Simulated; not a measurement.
`CC[N](C)[Hf]([OH])([OH])[F]` + NH₃ → `[NH2][Hf]([OH])([OH])[F]` + `CCNC`  (ligand exchange at the Hf–N bond)

Isolated molecules relaxed with PBE0-D4/def2-TZVP; ΔE leaves out vibrations. CCSD(T)/CBS is the MP2 limit (def2-TZVPP, def2-QZVPP) plus CCSD(T) − MP2 in def2-TZVPP, frozen cores. This one scheme is used for every species. DFT in def2-TZVPP. Elements past krypton have def2 core potentials. For Hf outer-core shells are correlated without core-valence functions, which leaves a few kJ/mol of doubt a bond. Each species was taken in one conformer, which may not be the lowest.

`CC[N](C)[Hf]([OH])([OH])[F]`:

Z-matrix (Å, degrees):
```
Hf
C 1 2.975
O 1 1.930 2 131.7
F 1 1.931 2 90.2 3 -121.9
N 1 2.026 2 25.7 3 10.3
O 1 1.935 2 98.4 3 130.6
C 1 3.142 2 46.7 3 9.8
H 2 1.098 1 123.3 3 -95.4
H 2 1.097 1 73.6 3 165.1
H 2 1.099 1 126.8 3 66.4
H 3 0.952 1 155.1 2 155.1
H 6 0.952 1 154.4 2 -23.8
C 7 1.522 1 121.5 2 85.3
H 7 1.094 1 78.6 2 -169.3
H 7 1.101 1 124.4 2 -67.2
H 13 1.093 7 110.6 1 25.7
H 13 1.093 7 110.5 1 145.5
H 13 1.092 7 111.8 1 -94.8
```

NH₃:

```xyz
4

N     0.159   -0.208    0.104
H    -0.434    0.204    0.815
H     0.723    0.539   -0.282
H    -0.449   -0.535   -0.637
```

`[NH2][Hf]([OH])([OH])[F]`:

```xyz
9

N    -1.165    1.063   -0.573
Hf    0.054   -0.463    0.001
O     0.148   -0.429    1.920
O     1.716   -0.249   -0.940
F    -0.722   -2.146   -0.529
H    -1.121    1.551   -1.456
H    -1.911    1.459   -0.019
H     0.384   -0.521    2.836
H     2.618   -0.266   -1.240
```

`CCNC`:

```xyz
13

C     1.233    0.379    1.343
C     0.014   -0.166    0.630
N    -0.081    0.353   -0.718
C    -1.197   -0.188   -1.458
H     1.208    1.470    1.365
H     1.283    0.010    2.369
H     2.153    0.073    0.836
H    -0.894    0.135    1.167
H     0.031   -1.271    0.654
H     0.784    0.165   -1.211
H    -1.184    0.193   -2.481
H    -1.217   -1.291   -1.499
H    -2.133    0.139   -0.997
```

```tsv
level	ΔE (kJ/mol)
PBE-D4	3.7
PBE	-3.4
```

Task: What does CCSD(T)/CBS give? (Estimate.)

Result: the program gave: +2.4 kJ/mol. The listed levels differ from it by 1.3, -5.8 kJ/mol.

Largest T1 diagnostic among the species: 0.015.

The D4 term adds +10.9 kJ/mol with B3LYP and +6.7 kJ/mol with PBE0; it sums over pairs of atoms, weighted by their polarisabilities, and B3LYP, whose exchange is more repulsive, gets the larger term. In def2-TZVPP, CCSD(T) changes the Hartree–Fock value by +28.3 kJ/mol (the triples alone add +5.1 kJ/mol) and MP2 changes it by +31.7 kJ/mol.

B3LYP here is the variant with VWN-RPA as its local correlation; programs differ in this.

CCSD(T)/CBS has its own doubt, a few kJ/mol and more with outer-core shells, so smaller differences from it don't rank the levels.

Wall-clock times of runs on species here (4 to 18 atoms): PBE0-D4/def2-TZVPP single point (4 runs), 0.46 to 4.5 s each on 2 to 4 threads, plus one NVIDIA H100 GPU for one of the runs; PBE-D4/def2-TZVPP single point (4 runs), 1.1 to 4 s each on 2 to 4 threads, plus one NVIDIA H100 GPU for one of the runs; MP2/def2-QZVPP single point (3 runs), 2.7 to 29 s each on 2 to 4 threads, plus one NVIDIA H100 GPU for 2 of the runs; CCSD(T)/def2-TZVPP single point (4 runs), 1.6 s to 2 min each on 2 to 4 threads, plus one NVIDIA H100 GPU for 2 of the runs; PBE0-D4/def2-TZVP relaxation (4 runs), 2.4 to 71 s each on 2 to 4 threads, plus one NVIDIA H100 GPU for 2 of the runs; PBE0-D4/def2-TZVP vibrational analysis (2 runs), 7.5 s to 2 min each on 2 to 4 threads. The processor was AMD EPYC 7R13 (where recorded). Some hosts and some GPUs were shared, and the program was a development build.
